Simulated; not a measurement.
Isolated molecules relaxed with PBE0-D4/def2-TZVP; ΔE leaves out vibrations. CBS: MP2 limit from def2 TZ/QZ plus the TZ coupled-cluster correction, frozen cores. Each species was taken in one conformer, which may not be the lowest.

`N[Si@H](F)S[Si@@H](N)Cl` + `CBO` → `N[SiH](Cl)BO` + `CS[SiH](N)F`  (redistribution)

```
                  species  SCS-MP2/def2-QZVPP energy (Eh)
`N[Si@H](F)S[Si@@H](N)Cl`                     -1648.57258
                    `CBO`                      -141.01492
           `N[SiH](Cl)BO`                      -906.52211
            `CS[SiH](N)F`                      -883.00562
```

Q: Work out ΔE.

A: ΔE = (-906.52211) + (-883.00562) − (-1648.57258) − (-141.01492) = 0.05977 Eh = +1.63 eV. CCSD(T)/CBS gives +1.61 eV.

Largest T1 diagnostic among the species: 0.012.

The D4 term adds +0.10 eV with B3LYP and +0.06 eV with PBE0; it sums over pairs of atoms, weighted by their polarisabilities, and B3LYP, whose exchange is more repulsive, gets the larger term. From PBE to PBE0 (25 % exact exchange), in def2-TZVPP and without D4, ΔE moves by +0.08 eV.

B3LYP here is the variant with VWN-RPA as its local correlation; programs differ in this.

Wall times of runs on species here: CCSD(T)/def2-TZVPP single point (4 runs), 17 s to 3.3 min each. They ran on 2 to 4 threads of AMD EPYC 7R13 or Arm Neoverse V1 (where recorded), plus one NVIDIA H100 GPU for one of the runs. Some shared hosts and GPUs; development build.
